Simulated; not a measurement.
Consider the ligand exchange at the In–C bond: `[CH3][In]([Cl])[C]#N` + NH₃ → `[CH3][In]([NH2])[Cl]` + `C#N`.

Calculated with an electronic-structure code (gas phase, PBE0-D4/def2-TZVP geometries, no zero-point term in ΔE). CCSD(T)/CBS is the MP2 limit (def2-TZVPP, def2-QZVPP) plus CCSD(T) − MP2 in def2-TZVPP, frozen cores. This one scheme is used for every species. DFT in def2-TZVPP. B3LYP here is the variant with VWN-RPA as its local correlation; programs differ in this. def2 core potentials past Kr. For In outer-core shells are correlated without core-valence functions, which leaves a few kJ/mol of doubt a bond. Each species was taken in one conformer, which may not be the lowest.

| level | ΔE (kJ/mol) |
| --- | --- |
| B3LYP-D4 | 24.3 |
| r2SCAN0-D4 | 27.9 |
| ωB97M-V | 28.2 |
| B2PLYP | 25.1 |
| PBE-QIDH | 29.2 |
| CAM-B3LYP | 24.3 |
| MP2/def2-SVP | 26.6 |
| HF/CBS(def2) | 37.4 |

(1) What does CCSD(T)/CBS give? (An estimate is asked.)

Largest T1 diagnostic among the species: 0.014.

Answers

(1) The program gave: +22.7 kJ/mol. The listed levels differ from it by 1.6, 5.2, 5.5, 2.4, 6.5, 1.6, 3.9, 14.7 kJ/mol.

From BLYP to BHLYP (50 % exact exchange), in def2-TZVPP and without D4, ΔE moves by +7.7 kJ/mol. In def2-TZVPP, CCSD(T) changes the Hartree–Fock value by −8.6 kJ/mol (the triples alone add −0.6 kJ/mol) and MP2 changes it by −10.9 kJ/mol.

CCSD(T)/CBS has its own doubt, a few kJ/mol and more with outer-core shells, so smaller differences from it don't rank the levels.

Wall-clock times of runs on species here (3 to 9 atoms): PBE0-D4/def2-TZVPP single point (4 runs), 0.3 to 4.7 s each on 2 to 4 threads; PBE0-D4/def2-TZVP vibrational analysis (4 runs), 3.6 s to 2 min each on 2 to 4 threads, plus one NVIDIA H100 GPU for one of the runs. The processor was AMD EPYC 7R13 (where recorded). Some hosts and some GPUs were shared, so the times are rough. The program was a development build.
